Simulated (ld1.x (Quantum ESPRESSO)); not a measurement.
**PBE PAW dataset for promethium, scalar-relativistic all-electron reference.**

ld1.x (Quantum ESPRESSO) 7.5 input, shortened:

```
&input
   title='Pm', zed=61., rel=1, dft='PBE', iswitch=3,
   config='[Xe] 4f5 5d0 6s2 6p0'
 /
 &inputp
   pseudotype=3, lpaw=.true., tm=.true., lloc=-1, rcloc=1.05,
   nlcc=.true., new_core_ps=.true., rcore=0.90,
   which_augfun='PSQ', rmatch_augfun_nc=.true.
 /
8
6S  1  0   2.00   0.00  3.15  3.60  0.0
6S  1  0   0.00   1.20  3.15  3.60  0.0
6P  2  1   0.00   0.00  3.00  3.90  0.0
6P  2  1   0.00   0.90  3.00  3.90  0.0
5D  3  2   0.00   0.00  2.90  3.25  0.0
5D  3  2   0.00   0.20  2.90  3.25  0.0
4F  4  3   5.00   0.00  1.10  1.40  0.0
4F  4  3   0.00   0.75  1.10  1.40  0.0
 &test
   configts(1)='4f5 5d0 6s2 6p0'
 /
```

Problem. Does the generator finish with these settings?

Solution. No. ld1.x (Quantum ESPRESSO) 7.5 stopped with "run_pseudo: Errors in PS-KS equation": the pseudo-atom solver did not find the valence states with the expected number of nodes, which is the usual sign of a ghost state. Before that it printed "Warning: n=1, l=0 expected 0 nodes, found 1".

Timing: the run behind this lasted 0.7 s of wall time on one thread (processor not recorded).
